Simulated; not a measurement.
A nudged elastic band was laid between two geometries of CH6BClO (10 atoms, charge 0, multiplicity 1).

All numbers below come from RKS B3LYP-D4/6-31G*.

```yaml
movable_images: 7
climbing_image: yes
spring: 5.0 eV/Å²
optimiser: quadratic models (default)
start_path: through a guess of the saddle point
force_threshold: 0.05 eV/Å
iteration_limit: 60
end_points: relaxed
```

Image 0:

```xyz
10
Properties=species:S:1:pos:R:3
B 0.033 -0.145 0.300
C 0.044 0.232 1.844
H -0.889 -0.040 2.360
H 0.888 -0.212 2.390
H 0.148 1.319 1.949
Cl 1.612 0.113 -0.598
H -0.931 0.136 -0.361
O -0.138 -1.918 0.303
H -0.993 -2.127 -0.110
H -0.184 -2.224 1.226
```

Image 8:

```xyz
10
Properties=species:S:1:pos:R:3
B -0.034 -0.581 -0.870
C 0.046 -0.097 2.646
H -0.974 -0.015 3.033
H 0.755 -0.037 3.475
H 0.238 0.722 1.947
Cl 1.590 0.021 -1.220
H -0.957 0.172 -0.949
O -0.162 -1.882 -0.535
H -1.084 -2.117 -0.355
H 0.171 -1.053 2.131
```

Q: What changes between the two ends?

A: Bonds broken: B1–C2, O8–H10. Bonds formed: C2–H10. CH6BClO becomes BClH2O + CH4.

Q: Give the energies along the band, and the barrier.

A: It converged. The highest image is number 2 of 0 to 8, 1.26 eV above the first end and 2.60 eV above the last; the last end lies 1.33 eV below the first. A vibrational analysis at the climbing image gives one clearly imaginary mode, 1450i cm⁻¹: a first-order saddle point. The orbitals stay closed-shell, which can raise the energy where a bond breaks towards radicals; this wasn't checked here.

```tsv
image	path coordinate (Å)	energy (eV)	B1–C2 (Å)	O8–H10 (Å)	C2–H10 (Å)
0	0.00	0.00	1.59	0.97	2.54
1	0.59	0.31	1.62	0.98	1.93
2	1.18	1.26	1.79	1.25	1.39
3	1.68	0.13	2.15	1.69	1.13
4	2.19	-0.85	2.58	2.03	1.09
5	2.69	-1.20	2.92	2.33	1.09
6	3.19	-1.31	3.23	2.61	1.09
7	3.70	-1.33	3.51	2.78	1.09
8	4.20	-1.33	3.55	2.81	1.09
```

Q: What is the geometry of the highest image?

A: 
```xyz
10
Properties=species:S:1:pos:R:3:forces:R:3
B 0.033 -0.364 0.148 0.01 -0.03 0.02
C 0.013 -0.020 1.905 -0.01 0.00 -0.02
H -0.887 -0.170 2.518 0.00 0.00 0.00
H 0.912 -0.275 2.475 0.00 0.00 0.01
H 0.050 1.056 1.711 0.00 0.00 0.00
Cl 1.643 0.120 -0.536 0.00 0.00 0.00
H -0.929 0.145 -0.342 -0.01 0.00 0.00
O -0.100 -1.925 0.233 -0.01 0.01 0.00
H -0.977 -2.187 -0.094 0.01 0.01 0.00
H -0.169 -1.248 1.283 0.01 0.01 0.00
```

Q: What are the harmonic wavenumbers there?

A: 1450i, 158, 275, 300, 406, 518, 653, 699, 822, 842, 858, 972, 1098, 1155, 1265, 1333, 1491, 1542, 1924, 2650, 3043, 3122, 3150, 3746 cm⁻¹.

Time of the run: 5.9 min on 1 thread of Intel(R) Xeon(R) CPU @ 2.60GHz (Ice Lake) (shared host), peak memory 0.17 GiB.
